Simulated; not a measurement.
Reactions of CH5ClSn (`[CH3][SnH2][Cl]`).

Isolated molecules relaxed with PBE0-D4/def2-TZVP; ΔE leaves out vibrations. CCSD(T)/CBS adds triple-zeta CCSD(T) − MP2 to the extrapolated MP2 energy (def2 sets, frozen cores). This one scheme is used for every species. DFT in def2-TZVPP. B3LYP here is the variant with VWN-RPA as its local correlation; programs differ in this. def2 core potentials past Kr. For Sn, Zr outer-core shells are correlated without core-valence functions, which leaves a few kJ/mol of doubt a bond. Each species was taken in one conformer, which may not be the lowest.

```tsv
reaction	B3LYP-D4 (eV)	PBE-D4 (eV)	CCSD(T)/CBS(def2) (eV)
`[CH3][SnH2][Cl]` + H₂ → `[Cl][SnH3]` + CH₄	-0.39	-0.35	-0.30
`[CH3][SnH2][Cl]` + `C=CCS` → `C=[CH][SnH2][Cl]` + `CCS`	0.15	0.16	0.13
`[CH3][SnH2][Cl]` + `N[SiH2][SiH](F)[SiH3]` → `[CH3][SnH]([SiH3])[Cl]` + `N[SiH2][SiH2]F`	-0.32	-0.25	-0.36
`[CH3][SnH2][Cl]` + `[NH2][Zr]([F])([Cl])[Cl]` → `[CH3][SnH2][F]` + `[NH2][Zr]([Cl])([Cl])[Cl]`	0.55	0.56	0.52
`[CH3][SnH2][Cl]` + `CBNC` → `CBN(C)C` + `[Cl][SnH3]`	0.61	0.60	0.68
`[CH3][SnH2][Cl]` + `NBF` → `[CH3][SnH2][B](N)F` + HCl	1.20	1.07	1.16
`[CH3][SnH2][Cl]` + `C=C` → `C=[CH][SnH2][CH3]` + HCl	1.27	1.20	1.19
```

Largest T1 diagnostic: 0.016, for `[NH2][Zr]([F])([Cl])[Cl]`.

Wall-clock times of runs on species here: PBE0-D4/def2-TZVP vibrational analysis (18 runs), 0.15 s to 5.7 min each. They ran on 2 to 4 threads of various AMD EPYC, Arm Neoverse and Intel Xeon processors (where recorded), plus one NVIDIA H100 GPU for one of the runs. Some shared hosts and GPUs; development build.
